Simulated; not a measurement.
Reaction (cleavage of the B–Zn bond): `C[SiH2][BH][ZnH]` + `[NH2][AlH2]` → `C[SiH2]B[NH][AlH2]` + `[ZnH2]`

Isolated molecules relaxed with PBE0-D4/def2-TZVP; ΔE leaves out vibrations. CCSD(T)/CBS adds triple-zeta CCSD(T) − MP2 to the extrapolated MP2 energy (def2 sets, frozen cores). This one scheme is used for every species. DFT in def2-TZVPP. B3LYP here is the variant with VWN-RPA as its local correlation; programs differ in this. Scalar relativity is left out up to krypton. One conformer a species, not always the lowest.

(1) Is it downhill or uphill in electronic energy at CCSD(T)/CBS, and by how much? (An estimate is asked.)

(2) What do these levels give: B3LYP-D4, B2PLYP, PBE, PBE0, B3LYP, HF/def2-TZVPP, SCS-MP2/def2-TZVPP, CCSD/def2-TZVPP, HF/def2-QZVPP, MP2/def2-QZVPP, HF/CBS(def2), MP2/CBS(def2)? (An estimate is asked.)

Largest T1 diagnostic among the species: 0.016.

Answers

(1) The calculation gave: Downhill: ΔE = -30.9 kcal/mol.

(2) The calculation gave: B3LYP-D4 -32.8, B2PLYP -31.9, PBE -30.1, PBE0 -30.8, B3LYP -31.0, HF/def2-TZVPP -31.9, SCS-MP2/def2-TZVPP -32.6, CCSD/def2-TZVPP -31.6, HF/def2-QZVPP -31.8, MP2/def2-QZVPP -32.2, HF/CBS(def2) -31.8, MP2/CBS(def2) -31.8 kcal/mol.

The D4 term adds −1.7 kcal/mol with B3LYP and −1.0 kcal/mol with PBE0; it sums over pairs of atoms, weighted by their polarisabilities, and B3LYP, whose exchange is more repulsive, gets the larger term.

Wall times of runs on species here (3 to 14 atoms): PBE0-D4/def2-TZVPP single point (4 runs), 0.75 to 4.2 s each on 2 to 4 threads; PBE0-D4/def2-TZVP relaxation (4 runs), 3.4 to 51 s each on 2 to 4 threads; MP2/def2-QZVPP single point, 34 s on 4 threads; CCSD(T)/def2-TZVPP single point (2 runs), 8 s to 13 min each on 2 to 4 threads. The processor was Arm Neoverse V1 (where recorded). Some hosts were shared, so the times are rough. The program was a development build.
